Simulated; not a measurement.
BrGe, charge +1, singlet, geometry from GFN2-xTB (a state made from the parent by changing its charge); PBE0/def2-SV(P) run with an electronic-structure code.

Here is a job for the program.
Input:
```yaml
crystal:
  periodic: [false, false, false]
  atoms:
    - {symbol: Ge, position_ang: [-0.00000000, -0.00000000, -1.16424667]}
    - {symbol: Br, position_ang: [0.00000000, 0.00000000, 1.06445410]}
basis:
  gaussian:
    orbitals: def2-SV_P_.json
    point_charges:
      - {charge: 1.0, position_ang: [-3.1791, 0.1860, 2.5552]}
hamiltonian:
  xc: pbe0
total_charge: 1
```
The basis file holds def2-SV(P) in the JSON format of the Basis Set Exchange.

It wrote (shortened):

```
Functional definition: PBE0
619 factors; integrals over basis functions are off by at most 6.1e-4 eV
mean field evaluation 1: about -126519.3069 eV, gradient 3.4e1 eV
mean field evaluation 2: about -126483.8562 eV, gradient 1.1e2 eV
mean field evaluation 4: about -126523.3749 eV, gradient 4.4e0 eV
mean field evaluation 8: about -126523.4373 eV, gradient 6.4e-2 eV
mean field -126523.43733910 eV, -4649.6505615458 hartree, gradient 7.3e-6 eV, S^2 0.000000; 0 other end points of the search recorded, 0 dependent functions left out
reference -126523.43735822 eV, -4649.6505622487 hartree; 33, 33 occupied and 31, 31 virtual orbitals, 619 factors
Total energy: -126523.43735822 eV, -4649.6505622487 hartree
```
